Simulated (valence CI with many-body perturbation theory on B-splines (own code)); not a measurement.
Values are calculated unless marked as measured or tabulated.
A CI+MBPT run for Ac²⁵⁺

The program does CI of the valence electrons with many-body perturbation theory for a frozen closed Dirac-Fock core.

Command, and the settings that its task file holds:

```sh
python run_cv.py task.json out
```

```
atom Ac  Z=89  mass_number=227  rms_radius_fm=5.6697
core [Kr] 4d10 4f14
valence 5s2 6p2
avg = 1
basis = S
breit = 1
cap = 10000
capref = 1200
cscale = 1
de = 0.0
dress = 0
eps = 2e-08
extrap = 1
h = 0.27
hh = 1
l2 = 3
lcore = 6
maxit = 60
n2 = 5
natural = 1
nlev = 20
nno = [3, 3, 3, 2, 1]
nroot = 26
nsp = [3, 3, 2, 1, 0]
pt2 = 1
qed = 1
rpa = 1
s1 = 1
s2 = 1
s3 = 1
screen = 1
tol = 2e-05
whole = 1
```

(1) What became of the run, and why?

Answers

(1) It gave no result: the start configuration must fill the lowest shells above the core. The program said: "6p is not the lowest shell of its kind above the core".

Run time: the calculation behind this lasted 0.7 s of wall time on one thread of Intel Xeon Platinum 8259CL (Skylake/Cascade Lake). The host was shared with other jobs, which can slow a run.
